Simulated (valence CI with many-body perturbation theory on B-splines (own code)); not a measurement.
The numbers below are computed, except where a source is named.
**Rn47+: magnetic and hyperfine properties of the levels**

Level of theory: valence CI with perturbative core correlation (CI+MBPT): three valence electrons over a frozen Dirac-Fock core [Kr], a basis of 7 s, 7 p, 8 d, 6 f, 4 g, 1 h functions for each j, with the one-electron correlation potential Σ1 (screened to all orders), the two-electron term Σ2, the three-electron term Σ3, Breit, model QED; selected single and double excitations, second order for the rest, scaled by the run's own slope (own B-spline code, finite nucleus).

No measured spectrum was set against this ion. As an estimate, large intervals hold to a few tenths of a per cent, small ones and those within an open d or f shell to about a per cent. The list stops below the first excitations out of the core.

A/g_I is the dipole constant over the nuclear g factor μ/I (μ in nuclear magnetons, uniformly magnetised nucleus), B/Q the quadrupole constant per barn. Both hold the static response of the core; the bare values leave it out. Large factors of s and p1/2 electrons are usually good to 5 to 10 %; those of open d and f shells near neutrality can be off by tens of per cent, and small factors of p3/2, d and f electrons come from cancelling terms and can be off by a factor of two or in sign, in half-filled shells by more. B is blank for J = 1/2, where it vanishes, and for nearly pure S terms. Energies count from the lowest level.

Levels are named by their leading jj configuration (3d3/2^4 stands for four electrons in 3d with j = 3/2), which in mixed levels can hold well under half, so a name can repeat and another be missing. Letters in brackets count levels of one name in rising energy.

| Level | E (eV) | g | A/g_I (MHz) | A/g_I bare | B/Q (MHz/b) | B/Q bare |
| --- | --- | --- | --- | --- | --- | --- |
| (4d3/2^3) J=3/2 | 0.00 | 0.735 | 52000 | 50500 | -34800 | -33800 |
| (4d3/2^2 4d5/2) J=5/2 [a] | 37.14 | 1.058 | 28900 | 28800 | -18500 | -18100 |
| (4d3/2^2 4d5/2) J=3/2 | 39.87 | 1.169 | 22800 | 23100 | -5750 | -5560 |
| (4d3/2^2 4d5/2) J=7/2 | 42.28 | 1.037 | 31800 | 31600 | 14800 | 14300 |
| (4d3/2^2 4d5/2) J=9/2 | 42.31 | 1.033 | 32800 | 32600 | 38800 | 37400 |
| (4d3/2^2 4d5/2) J=1/2 | 42.53 | 1.804 | -25500 | -22600 |  |  |
| (4d3/2^2 4d5/2) J=5/2 [b] | 53.65 | 1.228 | 18900 | 19400 | 59500 | 57400 |
| (4d3/2 4d5/2^2) J=7/2 [a] | 78.60 | 1.129 | 22700 | 22800 | -5620 | -5490 |
| (4d3/2 4d5/2^2) J=9/2 | 81.10 | 1.133 | 24300 | 24400 | 9540 | 9070 |
| (4d3/2 4d5/2^2) J=3/2 [a] | 83.10 | 1.108 | 27600 | 27700 | -33400 | -32300 |
| (4d3/2 4d5/2^2) J=1/2 | 84.57 | 1.521 | -12100 | -10400 |  |  |
| (4d3/2 4d5/2^2) J=5/2 [a] | 84.92 | 1.313 | 6520 | 7440 | 39300 | 38000 |
| (4d3/2 4d5/2^2) J=11/2 | 85.73 | 1.085 | 27700 | 27600 | 71100 | 68700 |
| (4d3/2 4d5/2^2) J=5/2 [b] | 89.52 | 1.086 | 29700 | 29700 | -14200 | -13700 |
| (4d3/2 4d5/2^2) J=7/2 [b] | 89.71 | 1.084 | 28700 | 28700 | 14300 | 14000 |
| (4d3/2 4d5/2^2) J=3/2 [b] | 99.26 | 0.869 | 47200 | 46200 | 46500 | 45000 |
| (4d5/2^3) J=9/2 | 122.46 | 1.169 | 19300 | 19600 | 4070 | 3950 |
| (4d5/2^3) J=3/2 | 128.63 | 1.153 | 20000 | 20200 | 2000 | 1910 |
| (4d5/2^3) J=5/2 | 133.57 | 1.171 | 19400 | 19700 | 3770 | 3650 |

Timing: the run behind this took 33 s of wall time on one thread of Intel Xeon at 2.3 GHz. The host was shared with other jobs, which can slow a run.
